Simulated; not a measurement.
Frontier orbitals of CH₃Cl₃STi, SMILES `C[S][Ti]([Cl])([Cl])[Cl]`.

Charge 0, multiplicity 1. Correlated methods include outer-core shells of Ti, which these sets cover unevenly. Scalar relativity is left out up to krypton. Geometry: relaxed with PBE0-D4/def2-TZVP. It is one conformer, not always the lowest. Basis def2-TZVPP.

Orbital energies of one run (eV). Highest occupied ones, from the top: -7.45, -8.44, -8.93, -9.33, -9.41, -9.76, -9.96, -9.97, -10.49, -10.49, -10.76, -10.93, -12.37, -12.50. Empty: -3.82, -3.54, -3.06, -2.86, -2.76, -0.05.

(1) Which functional gave them?
A. r2SCAN
B. CAM-B3LYP
C. LC-ωPBE
D. HSE06 (plane-wave form)

Results:

(1) D. HOMO energies: HSE06 -7.45, LC-ωPBE -10.47, CAM-B3LYP -9.11, r2SCAN -6.95 eV.

LC-ωPBE has ω = 0.4 bohr⁻¹.

Wall-clock time of a run on this molecule: PBE0-D4/def2-TZVP vibrational analysis, 2.2 min. It ran on 8 threads of Arm Neoverse V2. Shared host; development build.
